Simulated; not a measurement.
**Nudged elastic band run: CH$_{8}$GeOSSi**

Input:

```yaml
crystal:
  periodic: [false, false, false]
  atoms:
    - { symbol: O, position_ang: [-2.299931, 0.131251, 0.447484] }
    - { symbol: Si, position_ang: [-1.12034, 0.88106, 1.342694] }
    - { symbol: S, position_ang: [0.624749, -0.304147, 1.708996] }
    - { symbol: C, position_ang: [1.490843, -0.056329, 0.126543] }
    - { symbol: Ge, position_ang: [0.599462, -0.937244, -1.366674] }
    - { symbol: H, position_ang: [-2.021235, -0.110434, -0.460959] }
    - { symbol: H, position_ang: [-1.718579, 1.144321, 2.688443] }
    - { symbol: H, position_ang: [-0.62504, 2.133721, 0.657718] }
    - { symbol: H, position_ang: [2.504178, -0.494983, 0.248203] }
    - { symbol: H, position_ang: [1.623045, 1.02771, -0.08607] }
    - { symbol: H, position_ang: [0.236872, -2.381731, -0.973055] }
    - { symbol: H, position_ang: [1.445972, -0.904175, -2.661775] }
    - { symbol: H, position_ang: [-0.719496, -0.163719, -1.656747] }
basis:
  gaussian: { orbitals: def2-SVP }
hamiltonian:
  xc: lda
neb:
  order_check: false
  images: 7
  f_tol: 0.05
  max_iterations: 60
  final_atoms:
    - { symbol: O, position_ang: [-2.04959838, 1.13516127, 2.31442885] }
    - { symbol: Si, position_ang: [-1.36450486, 0.24487352, 1.09451001] }
    - { symbol: S, position_ang: [-0.13559967, 1.53380858, -0.10741243] }
    - { symbol: C, position_ang: [1.29407345, 0.43304821, -0.3614933] }
    - { symbol: Ge, position_ang: [0.8419832, -0.97191651, -1.63469835] }
    - { symbol: H, position_ang: [-1.43582122, 1.72349887, 2.79278651] }
    - { symbol: H, position_ang: [-2.5404766, -0.35187253, 0.3815926] }
    - { symbol: H, position_ang: [-0.41404481, -0.83636806, 1.56316192] }
    - { symbol: H, position_ang: [1.63602797, -0.00316026, 0.60255028] }
    - { symbol: H, position_ang: [2.11615946, 1.06571044, -0.75767526] }
    - { symbol: H, position_ang: [-0.38734711, -1.71375658, -1.05765254] }
    - { symbol: H, position_ang: [2.0066786, -1.97240397, -1.83774965] }
    - { symbol: H, position_ang: [0.45296998, -0.321322, -2.97754765] }
  initial_path:
    images:
      - { positions_ang: [[-2.299931, 0.131251, 0.447484], [-1.12034, 0.88106, 1.342694], [0.624749, -0.304147, 1.708996], [1.490843, -0.056329, 0.126543], [0.599462, -0.937244, -1.366674], [-2.021235, -0.110434, -0.460959], [-1.718579, 1.144321, 2.688443], [-0.62504, 2.133721, 0.657718], [2.504178, -0.494983, 0.248203], [1.623045, 1.02771, -0.08607], [0.236872, -2.381731, -0.973055], [1.445972, -0.904175, -2.661775], [-0.719496, -0.163719, -1.656747]] }
      - { positions_ang: [[-2.34519307, 0.2800455, 0.73827985], [-1.1490268, 0.71206662, 1.15789876], [0.61861994, -0.08210604, 1.68828508], [1.56121114, -0.02274126, 0.14754111], [0.60660052, -0.78741852, -1.36110629], [-2.14031098, -0.05250833, 0.24743789], [-1.60129562, 1.09942951, 1.84654976], [-0.80214527, 1.29373589, 0.56479836], [2.45735438, -0.56406336, 0.32384036], [1.82784579, 1.00199231, -0.06196186], [0.08365044, -2.14426653, -0.9640529], [1.48281042, -0.88817117, -2.60906111], [-0.57962089, 0.11930638, -1.70364801]] }
      - { positions_ang: [[-2.39045514, 0.42884, 1.0290757], [-1.1777136, 0.54307325, 0.97310351], [0.61249087, 0.13993491, 1.66757415], [1.63157929, 0.01084648, 0.16853922], [0.61373905, -0.63759304, -1.35553857], [-2.25938696, 0.00541735, 0.95583477], [-1.48401223, 1.05453801, 1.00465653], [-0.97925053, 0.45375078, 0.47187873], [2.41053077, -0.63314372, 0.39947772], [2.03264659, 0.97627461, -0.03785372], [-0.06957113, -1.90680206, -0.95505079], [1.51964883, -0.87216734, -2.55634723], [-0.43974578, 0.40233176, -1.75054902]] }
      - { positions_ang: [[-2.43571722, 0.57763451, 1.31987156], [-1.20640041, 0.37407987, 0.78830827], [0.60636181, 0.36197587, 1.64686323], [1.70194743, 0.04443423, 0.18953733], [0.62087757, -0.48776756, -1.34997086], [-2.37846294, 0.06334302, 1.66423166], [-1.36672885, 1.00964652, 0.16276329], [-1.1563558, -0.38623433, 0.37895909], [2.36370715, -0.70222408, 0.47511507], [2.23744738, 0.95055692, -0.01374558], [-0.22279269, -1.66933759, -0.94604869], [1.55648725, -0.85616351, -2.50363334], [-0.29987068, 0.68535714, -1.79745003]] }
      - { positions_ang: [[-2.48097929, 0.72642901, 1.61066741], [-1.23508721, 0.2050865, 0.60351303], [0.60023274, 0.58401683, 1.6261523], [1.77231558, 0.07802197, 0.21053544], [0.62801609, -0.33794208, -1.34440314], [-2.49753893, 0.12126869, 2.37262855], [-1.24944547, 0.96475503, -0.67912994], [-1.33346107, -1.22621944, 0.28603945], [2.31688354, -0.77130444, 0.55075243], [2.44224817, 0.92483922, 0.01036256], [-0.37601426, -1.43187312, -0.93704659], [1.59332567, -0.84015968, -2.45091945], [-0.15999557, 0.96838252, -1.84435104]] }
      - { positions_ang: [[-2.37313406, 0.82861208, 1.78660777], [-1.26744162, 0.21503325, 0.72626227], [0.41627464, 0.82146477, 1.19276112], [1.65275504, 0.16677853, 0.06752825], [0.68150787, -0.49643568, -1.41697695], [-2.2321095, 0.52182624, 2.47766804], [-1.57220325, 0.63559814, -0.4139493], [-1.103607, -1.1287566, 0.60532007], [2.14666964, -0.57926839, 0.56370189], [2.36072599, 0.96005703, -0.1816469], [-0.37884747, -1.50234399, -0.96719808], [1.6966639, -1.12322075, -2.297627], [-0.00675418, 0.64595639, -2.12765019]] }
      - { positions_ang: [[-2.26528884, 0.93079514, 1.96254813], [-1.29979603, 0.22498001, 0.84901152], [0.23231654, 1.0589127, 0.75936994], [1.53319451, 0.25553509, -0.07547893], [0.73499964, -0.65492929, -1.48955075], [-1.96668008, 0.92238378, 2.58270753], [-1.89496103, 0.30644125, -0.14876867], [-0.87375294, -1.03129375, 0.92460069], [1.97645575, -0.38723235, 0.57665136], [2.27920381, 0.99527483, -0.37365635], [-0.38168068, -1.57281485, -0.99734956], [1.80000214, -1.40628183, -2.14433455], [0.14648721, 0.32353026, -2.41094934]] }
      - { positions_ang: [[-2.15744361, 1.03297821, 2.13848849], [-1.33215045, 0.23492677, 0.97176076], [0.04835843, 1.29636064, 0.32597875], [1.41363398, 0.34429165, -0.21848611], [0.78849142, -0.8134229, -1.56212455], [-1.70125065, 1.32294133, 2.68774702], [-2.21771882, -0.02271564, 0.11641197], [-0.64389887, -0.93383091, 1.24388131], [1.80624186, -0.1951963, 0.58960082], [2.19768163, 1.03049264, -0.5656658], [-0.3845139, -1.64328572, -1.02750105], [1.90334037, -1.6893429, -1.9910421], [0.29972859, 0.00110413, -2.6942485]] }
      - { positions_ang: [[-2.04959838, 1.13516127, 2.31442885], [-1.36450486, 0.24487352, 1.09451001], [-0.13559967, 1.53380858, -0.10741243], [1.29407345, 0.43304821, -0.3614933], [0.8419832, -0.97191651, -1.63469835], [-1.43582122, 1.72349887, 2.79278651], [-2.5404766, -0.35187253, 0.3815926], [-0.41404481, -0.83636806, 1.56316192], [1.63602797, -0.00316026, 0.60255028], [2.11615946, 1.06571044, -0.75767526], [-0.38734711, -1.71375658, -1.05765254], [2.0066786, -1.97240397, -1.83774965], [0.45296998, -0.321322, -2.97754765]] }
```

Run as:

```bash
$ dft run input.yaml --threads 2 --pin off --max-ram 3072MiB --backend cpu --events-out ev --progress --plain --runs-dir out
```

Output, in part (warnings, iteration lines, the closing report on the highest movable image, with atoms numbered from 0):

```
NEB end point (image 0): max|allowed force component| = 1.173e-2 eV/Å (the criterion of neb.relax_end_points is 1.000e-2)
NEB end point (image 8): max|allowed force component| = 1.085e-2 eV/Å (the criterion of neb.relax_end_points is 1.000e-2)
NEB iter   1: max|band force component| = 2.369e2 eV/Å  barrier→ = 135.4954 eV  barrier← = 135.3735 eV  Δτ_max = 0.2000 Å  (255 SCF iters)
NEB iter   2: max|band force component| = 7.851e1 eV/Å  barrier→ = 45.6122 eV  barrier← = 45.4902 eV  Δτ_max = 0.2000 Å  (240 SCF iters)
NEB iter   3: max|band force component| = 4.096e1 eV/Å  barrier→ = 25.8474 eV  barrier← = 25.7255 eV  Δτ_max = 0.2000 Å  (224 SCF iters)
NEB iter   4: max|band force component| = 2.028e1 eV/Å  barrier→ = 12.4697 eV  barrier← = 12.3478 eV  Δτ_max = 0.2000 Å  (231 SCF iters)
NEB iter   5: max|band force component| = 1.029e1 eV/Å  barrier→ = 6.0339 eV  barrier← = 5.9119 eV  Δτ_max = 0.1984 Å  (223 SCF iters)
NEB iter   6: max|band force component| = 5.242e0 eV/Å  barrier→ = 3.0969 eV  barrier← = 2.9749 eV  Δτ_max = 0.2000 Å  (218 SCF iters)
NEB iter   7: max|band force component| = 2.761e0 eV/Å  barrier→ = 1.6571 eV  barrier← = 1.5352 eV  Δτ_max = 0.1977 Å  (210 SCF iters)
NEB iter   8: max|band force component| = 2.364e0 eV/Å  barrier→ = 0.8116 eV  barrier← = 0.6897 eV  Δτ_max = 0.2000 Å  (210 SCF iters)
NEB iter   9: max|band force component| = 1.423e0 eV/Å  barrier→ = 0.4663 eV  barrier← = 0.3444 eV  Δτ_max = 0.2000 Å  (205 SCF iters)
NEB iter  10: max|band force component| = 6.350e-1 eV/Å  barrier→ = 0.3286 eV  barrier← = 0.2067 eV  Δτ_max = 0.1980 Å  (202 SCF iters)
NEB iter  11: max|band force component| = 3.897e-1 eV/Å  barrier→ = 0.3035 eV  barrier← = 0.1816 eV  CI = image 6  Δτ_max = 0.1804 Å  (204 SCF iters)
NEB iter  12: max|band force component| = 3.340e-1 eV/Å  barrier→ = 0.2775 eV  barrier← = 0.1555 eV  CI = image 6  Δτ_max = 0.2000 Å  (197 SCF iters)
NEB iter  13: max|band force component| = 2.348e-1 eV/Å  barrier→ = 0.2613 eV  barrier← = 0.1394 eV  CI = image 5  Δτ_max = 0.1171 Å  (198 SCF iters)
NEB iter  14: max|band force component| = 2.257e-1 eV/Å  barrier→ = 0.2635 eV  barrier← = 0.1416 eV  CI = image 5  Δτ_max = 0.1664 Å  (201 SCF iters)
NEB iter  15: max|band force component| = 3.916e-1 eV/Å  barrier→ = 0.2641 eV  barrier← = 0.1421 eV  CI = image 5  Δτ_max = 0.0845 Å  (199 SCF iters)
NEB iter  16: max|band force component| = 2.228e-1 eV/Å  barrier→ = 0.2637 eV  barrier← = 0.1418 eV  CI = image 5  Δτ_max = 0.0837 Å  (197 SCF iters)
NEB iter  17: max|band force component| = 1.241e-1 eV/Å  barrier→ = 0.2638 eV  barrier← = 0.1419 eV  CI = image 5  Δτ_max = 0.0841 Å  (200 SCF iters)
NEB iter  18: max|band force component| = 1.277e-1 eV/Å  barrier→ = 0.2651 eV  barrier← = 0.1432 eV  CI = image 5  Δτ_max = 0.0420 Å  (199 SCF iters)
NEB iter  19: max|band force component| = 6.934e-2 eV/Å  barrier→ = 0.2652 eV  barrier← = 0.1433 eV  CI = image 5  Δτ_max = 0.0420 Å  (203 SCF iters)
NEB iter  20: max|band force component| = 1.935e-1 eV/Å  barrier→ = 0.2651 eV  barrier← = 0.1432 eV  CI = image 5  Δτ_max = 0.0210 Å  (201 SCF iters)
NEB iter  21: max|band force component| = 3.646e-2 eV/Å  barrier→ = 0.2649 eV  barrier← = 0.1430 eV  CI = image 5  Δτ_max = 0.0000 Å  (407 SCF iters)
Total energy: -78250.44901004 eV, -2875.6509610595 hartree
Atom 0 at    -2.394845     0.687566     2.077625 Å, force     0.024296    -0.014835    -0.016222 eV/Å
Atom 1 at    -1.487796     0.649928     0.688918 Å, force    -0.020390     0.006144     0.007759 eV/Å
Atom 2 at     0.536994     0.998512     1.287460 Å, force     0.002710    -0.003345     0.004680 eV/Å
Atom 3 at     1.601666     0.141997     0.084127 Å, force    -0.003794     0.006030    -0.008832 eV/Å
Atom 4 at     0.847941    -0.827005    -1.436482 Å, force    -0.001186    -0.002328    -0.000405 eV/Å
Atom 5 at    -2.034748     0.151334     2.809023 Å, force    -0.009880     0.005550     0.010115 eV/Å
Atom 6 at    -2.102672     1.711216    -0.175033 Å, force     0.002260     0.002372     0.000101 eV/Å
Atom 7 at    -1.515657    -0.675485    -0.034308 Å, force     0.000337     0.003067    -0.000463 eV/Å
Atom 8 at     2.247446    -0.566713     0.646274 Å, force     0.000232    -0.000480     0.001610 eV/Å
Atom 9 at     2.271600     0.911280    -0.356436 Å, force     0.001646     0.001684    -0.000018 eV/Å
Atom 10 at     0.203800    -2.165675    -1.025880 Å, force    -0.001460    -0.000491     0.000748 eV/Å
Atom 11 at     2.036344    -1.108654    -2.386628 Å, force     0.001930    -0.001487     0.001651 eV/Å
Atom 12 at    -0.189572     0.056999    -2.163861 Å, force     0.003299    -0.001882    -0.000723 eV/Å
Dipole moment:     0.250797    -0.299452    -0.016925 e Å
```

It converged. A vibrational analysis at the climbing image gives one clearly imaginary mode, 61i cm⁻¹: a first-order saddle point.

Final band (atoms are numbered from 1 in the order of the input):

| image | path coordinate (Å) | energy (kJ/mol) | dihedral Si2–S3–C4–Ge5 (°) |
| --- | --- | --- | --- |
| 0 | 0.00 | 0.0 | -70 |
| 1 | 1.65 | 8.9 | -51 |
| 2 | 3.31 | 13.7 | -50 |
| 3 | 4.96 | 18.9 | -58 |
| 4 | 6.60 | 22.1 | -46 |
| 5 | 8.25 | 25.6 | 1 |
| 6 | 9.80 | 19.8 | 57 |
| 7 | 11.34 | 16.9 | 74 |
| 8 | 12.89 | 11.8 | 74 |

Time of the run: 4.6 min on 2 threads of Arm Neoverse V2, with other jobs on the host, peak memory 0.19 GiB.
